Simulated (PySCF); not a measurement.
Ga(Me)3(PH3) (C3H12GaP), SMILES P.[CH3][Ga]([CH3])[CH3] (of its parts, which are bonded in the computed structure), neutral, multiplicity 1.

The structure is a stationary point at B3LYP-D3(BJ)/def2-SVP. The isomer is the one that the SMILES or the coordinates give; other isomers of the formula were not compared.

Computed with HF/def2-TZVP (PySCF).

Isolated molecule, no solvent.

### Question
Estimate the frontier levels, gap, dipole moment and polarisability. (The exact figures need the calculation; the answer reports its results.)

### Answer

| Property | Value |
|---|---|
| highest occupied level | -9.86 eV |
| lowest empty level | 2.97 eV |
| orbital gap | 12.83 eV |
| dipole moment | 0.672 e·Å |
| quadrupole, principal values (traceless, Buckingham form, about the centre of nuclear charge) | -5.62, -5.62, 11.23 D·Å |
| mean static polarisability | 89.7 bohr³ (13.29 Å³) |
| polarisability, principal values | 88.3, 88.3, 92.5 bohr³ |
